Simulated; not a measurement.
Results of a calculation; reference values are marked as such.
All-electron atom: Ta2+ in [Xe] 4f14 5d3. Code: a radial shooting solver on a logarithmic mesh with Libxc functionals. Model: Dirac Kohn-Sham, BLYP, spin-unpolarised, spherical densities, finite nucleus; open shells are shared between the two j in proportion to 2j + 1; Fermi nuclear charge, rms radius 5.3507 fm.

Radial electron density D(r) = 4 pi r^2 rho(r):

```
   r/bohr * D(r) (the largest magnitude, 133, reaches the edge; | marks zero)
0.0009278 |  *
 0.001237 |   *
 0.001664 |      *
 0.002219 |         *
 0.002983 |              *
 0.004011 |                    *
  0.00535 |                           *
 0.007192 |                                  *
 0.009593 |                                        *
   0.0129 |                                          *
  0.01734 |                                        *
  0.02313 |                                     *
  0.03109 |                                       *
  0.04147 |                                               *
  0.05576 |                                                      *
  0.07497 |                                                 *
  0.09999 |                                          *
   0.1344 |                                              *
   0.1793 |                                                *
   0.2411 |                               *
   0.3241 |                         *
   0.4323 |                             *
   0.5812 |                     *
   0.7751 |          *
    1.042 |      *
    1.401 |   *
    1.869 | *
    2.512 |*
    3.351 *
    4.505 *
    6.057 *
```

D(r) has 4 maxima, at r = 0.0128, 0.0576, 0.160, 0.425 bohr, and minima at 0.0249, 0.104, 0.302 bohr, inside which lie 2.02, 11.16, 29.85 electrons.

The run behind this took 0.19 s on one thread (processor not recorded).
